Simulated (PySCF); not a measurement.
C₄H₁₁BO₃.
Numbering: `[CH3:1][CH2:2][O:3][B:4]([O:5][CH3:6])[O:7][CH3:8]` (hydrogens: H9, H10, H11 on C1; H12, H13 on C2; H14, H15, H16 on C6; H17, H18, H19 on C8)

Geometry (PBE0-D3(BJ)/def2-SVP, Å), atoms numbered from 1 in this order:
```xyz
19
C4H11BO3 angstrom
C      2.5381    0.5539    0.0891
C      1.7368   -0.2901   -0.8782
O      0.6118   -0.8686   -0.2523
B     -0.5451   -0.1691   -0.1042
O     -1.6001   -0.7322    0.5459
C     -1.4912   -2.0031    1.1304
O     -0.6522    1.0940   -0.6036
C     -1.8450    1.8209   -0.4724
H      1.9422    1.4116    0.4348
H      2.8378   -0.0396    0.9661
H      3.4482    0.9411   -0.3941
H      1.4192    0.3197   -1.7403
H      2.3492   -1.1218   -1.2616
H     -1.0213   -2.7289    0.4481
H     -0.8898   -1.9700    2.0547
H     -2.5016   -2.3533    1.3866
H     -2.6129    1.4640   -1.1792
H     -2.2612    1.7438    0.5447
H     -1.6328    2.8767   -0.6942
```

Computed, not measured: TDDFT B3LYP/def2-SVPD, vertical, gas phase, core orbitals frozen in the response in PySCF 2.14.0, density-fitted response routines.

Kohn–Sham orbitals with the atoms that hold most of them (Löwdin shares over 4%, at most four atoms; ? is withheld):

```csv
orbital,ε (eV),atoms
HOMO-3,-8.81,"O5 28%, O7 19%, C6 11%, C8 11%"
HOMO-2,-8.63,"O3 32%, C2 20%, H12 9%, H13 8%"
HOMO-1,-7.93,?
HOMO,-7.90,"O3 33%, O7 30%, C8 8%, C1 6%"
LUMO,0.20,?
LUMO+1,0.87,"C8 13%, C1 13%, C2 9%, H13 9%"
LUMO+2,0.92,"C6 21%, H16 11%, H15 10%, H14 8%"
```

Give the leading atoms of the HOMO-1.

O5 (bonded to B and C) 43%; O7 (bonded to B and C) 12%; C6 (bonded to O and 3 H) 10%; O3 (bonded to B and C) 9%. By element: oxygen 64%, carbon 10% or more.

Which atoms hold the LUMO, and with what shares?

B4 (bonded to 3 O) 37%; C8 (bonded to O and 3 H) 9%; C6 (bonded to O and 3 H) 8%; C1 (bonded to C and 3 H) 6%. By element: boron 37%, carbon 22% or more.

How does S1 compare with the orbital gap of 8.11 eV?

S1 is at 7.20 eV (f = 0.0027), 0.90 eV below the gap, made of HOMO→LUMO (65%), HOMO-1→LUMO (32%). Without the coupling terms of the response equations the lowest excitation would equal the gap.

Next come S2 at 7.24 eV (f 0.0068), HOMO-1→LUMO (65%), HOMO→LUMO (32%); S3 at 7.96 eV (f 0.035), HOMO→LUMO+1 (70%), HOMO-1→LUMO+2 (24%); S4 at 7.97 eV (f 0.0006), HOMO-2→LUMO (84%); S5 at 8.05 eV (f 0.019), HOMO-1→LUMO+2 (47%), HOMO-1→LUMO+1 (20%), HOMO→LUMO+1 (18%).

Löwdin shares depend on the basis, the more so with diffuse functions.

One conformer stands for the species.

Timing: the TDDFT B3LYP/def2-SVPD run behind this (19 atoms in its input) needed 2.4 min of wall time on one thread (processor not recorded).
